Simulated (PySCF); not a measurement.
Constitutional and geometric isomers with formula CH5NSi2. Isolated molecules, 0 K electronic values unless said otherwise. One relaxed conformer stands for each flexible species; it need not be the lowest. Strings in code marks are SMILES.

The vertical ionisation energy (Delta-SCF) from two functionals at the same geometries (B3LYP-D3(BJ)/def2-TZVP), both in PySCF: PBE-D3(BJ)/def2-TZVP and B3LYP-D3(BJ)/def2-TZVP. B3LYP has the VWN-RPA correlation part, as in Gaussian. Delta-SCF ions had no search for a lower state. 

```
species              PBE-D3(BJ)/def2-TZVP (eV)  B3LYP-D3(BJ)/def2-TZVP (eV)
-------------------  -------------------------  ---------------------------
`N=C=[SiH][SiH3]`                         8.04                         8.09
`C1N=[SiH][SiH2]1`                        8.33                         8.37
`N[SiH]=C=[SiH2]`                         7.60                         7.58
`N=C1[SiH2][SiH2]1`                       8.21                         8.37
```

Over these rows, drawn at random from the members with no instability flagged (it was tested for open shells, ions and some series alone), PBE minus B3LYP-D3(BJ): mean -0.06 eV, from -0.16 eV to +0.02 eV.
